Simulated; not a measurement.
Gas-phase electronic energies from the program, PBE0-D4/def2-TZVP geometries. CBS: MP2 limit from def2 TZ/QZ plus the TZ coupled-cluster correction, frozen cores. This one scheme is used for every species. DFT in def2-TZVPP. Each species was taken in one conformer, which may not be the lowest.

`C=C[SiH](O)O` + `CN[SiH3]` → `CN([SiH3])[SiH](O)O` + ethylene  (ligand exchange at the Si–C bond)

```csv
level,ΔE (kJ/mol)
r2SCAN,-66.8
CCSD/def2-TZVPP,-70.5
```

Question: What does CCSD(T)/CBS give? (An estimate is asked.)

Answer: the program gave: -71.1 kJ/mol. The listed levels differ from it by 4.3, 0.6 kJ/mol.

Largest T1 diagnostic among the species: 0.012.

From PBE to PBE0 (25 % exact exchange), in def2-TZVPP and without D4, ΔE moves by −3.3 kJ/mol. The D4 term adds −8.5 kJ/mol with B3LYP and −4.9 kJ/mol with PBE0; it sums over pairs of atoms, weighted by their polarisabilities, and B3LYP, whose exchange is more repulsive, gets the larger term. In def2-TZVPP, CCSD(T) changes the Hartree–Fock value by −5.9 kJ/mol (the triples alone add −1.0 kJ/mol) and MP2 changes it by −6.8 kJ/mol.

B3LYP here is the variant with VWN-RPA as its local correlation; programs differ in this.

CCSD(T)/CBS has its own doubt, a few kJ/mol and more with outer-core shells, so smaller differences from it don't rank the levels.

Wall-clock times of runs on species here (6 to 15 atoms): PBE0-D4/def2-TZVPP single point (4 runs), 0.5 to 5.5 s each on 2 to 4 threads, plus one NVIDIA H100 GPU for one of the runs; PBE0-D4/def2-TZVP vibrational analysis (3 runs), 12 s to 2.8 min each on 2 to 4 threads. They ran on AMD EPYC 7R13 or Arm Neoverse V2 (where recorded). Some hosts and some GPUs were shared, and the program was a development build.
